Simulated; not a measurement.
Values are calculated unless marked as measured or tabulated.
All-electron atom: Rn XXXV in [Kr] 4d10 4f6. Level of theory: Dirac Kohn-Sham, PBE, spin-unpolarised, spherical densities, finite nucleus; open shells fill j = l - 1/2 first; Fermi nuclear charge, rms radius 5.6915 fm (a radial shooting solver on a logarithmic mesh with Libxc functionals).

Spin-orbit splittings of the eigenvalues, e(l+1/2) - e(l-1/2), with zeta = 2 splitting/(2l+1) and mean radii in bohr:

shell  occ.  splitting (eV)  zeta (eV)  <r> j=l-1/2  <r> j=l+1/2
2p        6            2751       1834      0.05102      0.06045
3p        6           626.7      417.8       0.1528       0.1696
3d       10           131.3      52.54       0.1468       0.1519
4p        6           175.5      117.0       0.3413       0.3706
4d       10           34.81      13.93       0.3635       0.3719
4f        6           9.597      2.742       0.3489       0.3526

Cost: the calculation behind this needed 0.11 s (wall time) on one thread (processor not recorded).
